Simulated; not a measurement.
Geometry optimisation, DFT PBEsol, scalar-relativistic, plane waves, PAW.

input.yaml

```yaml
crystal:
  lattice:
    - [0.0, 5.43, 5.43]
    - [5.43, 0.0, 5.43]
    - [5.43, 5.43, 0.0]
  atoms:
    - { symbol: Si, position: [0.0, 0.0, 0.0] }
    - { symbol: Si, position: [0.125, 0.125, 0.125] }
    - { symbol: Si, position: [0.0, 0.0, 0.5] }
    - { symbol: Si, position: [0.125, 0.125, 0.625] }
    - { symbol: Si, position: [0.0, 0.5, 0.0] }
    - { symbol: Si, position: [0.125, 0.625, 0.125] }
    - { symbol: Si, position: [0.0, 0.5, 0.5] }
    - { symbol: Si, position: [0.125, 0.625, 0.625] }
    - { symbol: Si, position: [0.5, 0.0, 0.0] }
    - { symbol: Si, position: [0.625, 0.125, 0.125] }
    - { symbol: Si, position: [0.5, 0.0, 0.5] }
    - { symbol: Si, position: [0.625, 0.125, 0.625] }
    - { symbol: Si, position: [0.5, 0.5, 0.0] }
    - { symbol: Si, position: [0.625, 0.625, 0.125] }
    - { symbol: Si, position: [0.5, 0.5, 0.5] }
    - { symbol: Si, position: [0.625, 0.625, 0.625] }
    - { symbol: F, position: [0.37036134, -0.1248667, 0.38499703] }
total_charge: -1
basis:
  ecutwfc: 420.0
kpoints:
  mp_grid: { grid: [2, 2, 2] }
hamiltonian:
  xc: pbesol
scf:
  occupations: { method: gaussian, width: 0.02 }
  lower_state_search: "off"
relax:
  f_tol: 0.03
  max_steps: 60
  adjacent_minimum: "off"
```

Launched with:

```bash
$ dft run input.yaml --threads 1 --pin off --max-ram 3072MiB --backend cpu --events-out ev --progress --plain --runs-dir out
```

**Question.** Where does it end, and by what steps?

**Answer.** The run converged. Limits of this set-up: charged cell in a uniform background, uncorrected. After 2 steps the energy has fallen by 0.023 eV; F17 moved furthest, 0.04 Å.

| step | energy less start (eV) | largest force component (eV/Å) | accepted |
| --- | --- | --- | --- |
| 0 | 0.0000 | 0.211 | yes |
| 1 | -0.0208 | 0.069 | yes |
| 2 | -0.0227 | 0.028 | yes |

```xyz
17
Lattice="0.0000 5.4300 5.4300 5.4300 0.0000 5.4300 5.4300 5.4300 0.0000" Properties=species:S:1:pos:R:3
Si 0.018 -0.009 0.010
Si 1.359 1.352 1.360
Si 2.715 2.720 0.002
Si 4.089 4.075 1.355
Si 2.709 -0.009 2.701
Si 4.079 1.361 4.070
Si 5.449 2.731 2.700
Si 6.791 4.077 4.060
Si -0.009 2.705 2.725
Si 1.358 4.071 4.079
Si 2.714 5.427 2.710
Si 4.061 6.782 4.077
Si 2.709 2.730 5.439
Si 4.071 4.073 6.788
Si 5.430 5.434 5.426
Si 6.791 6.801 6.783
F 1.379 4.083 1.349
```

The run took 39 s on 1 thread of Intel(R) Xeon(R) Processor @ 2.50GHz (Skylake/Cascade Lake), on a shared host, peak memory 0.58 GiB.
